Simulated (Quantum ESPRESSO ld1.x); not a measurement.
Species: Pu III. Configuration: [Rn] 5f6.

Method: scalar-relativistic Kohn-Sham, LDA (Slater exchange, VWN5 correlation), spin-polarised, spherical densities, point nucleus; open shells are filled with parallel spins first; computed with ld1.x of Quantum ESPRESSO 7.5.

Energy parts (eV):
part                      energy
total                  -804258.8
kinetic                 956049.3
electron-nucleus      -2044764.0
Hartree                 297417.7
exchange-correlation    -12961.9

Orbitals (lengths in bohr, moments of r in powers of bohr):
orbital,occ.,eigenvalue (eV),<r^2>,<1/r>,<r^4>
1s down,1,-122333,0.0002458,128.0,1.740e-07
1s up,1,-122333,0.0002458,128.0,1.740e-07
2s up,1,-23072.4,0.003664,30.15,0.00002360
2s down,1,-23072.3,0.003664,30.15,0.00002360
2p up,3,-19012.7,0.003318,24.82,0.00002201
2p down,3,-19012.7,0.003318,24.82,0.00002201
3s up,1,-5873.88,0.02348,11.08,0.0008321
3s down,1,-5873.32,0.02348,11.08,0.0008320
3p up,3,-4753.88,0.02542,9.593,0.001010
3p down,3,-4753.30,0.02542,9.594,0.001010
3d up,5,-3817.41,0.02120,8.880,0.0007818
3d down,5,-3816.94,0.02119,8.881,0.0007817
4s up,1,-1523.07,0.1079,4.844,0.01665
4s down,1,-1522.65,0.1079,4.844,0.01664
4p up,3,-1157.75,0.1269,4.231,0.02342
4p down,3,-1157.36,0.1268,4.231,0.02341
4d up,5,-802.522,0.1380,3.823,0.02923
4d down,5,-802.099,0.1379,3.823,0.02919
4f up,7,-429.806,0.1355,3.483,0.03250
4f down,7,-429.212,0.1354,3.483,0.03238
5s up,1,-351.170,0.4567,2.202,0.2921
5s down,1,-349.263,0.4548,2.208,0.2897
5p up,3,-236.906,0.5847,1.890,0.4881
5p down,3,-234.475,0.5817,1.896,0.4832
5d up,5,-120.225,0.8113,1.570,0.9957
5d down,5,-117.286,0.8071,1.576,0.9878
6s up,1,-63.8155,2.225,0.9357,7.115
6s down,1,-60.8112,2.262,0.9274,7.400
6p up,3,-36.8275,3.457,0.7360,17.82
6p down,3,-34.4934,3.583,0.7218,19.32
5f up,6,-16.4735,2.312,0.9843,11.91
7s up,0,-14.9662,12.87,0.3701,236.7
7s down,0,-14.2510,13.55,0.3603,263.3
6d up,0,-13.7655,8.392,0.4648,114.3
5f down,0,-13.5599,2.582,0.9583,16.19
6d down,0,-12.6200,9.197,0.4429,139.0

The highest occupied level is 5f up at -16.473 eV. The density falls to 0.001 e/bohr^3 at r = 3.72 bohr.

Timing: the run behind this took 1.2 s (wall time) on one thread (processor not recorded).
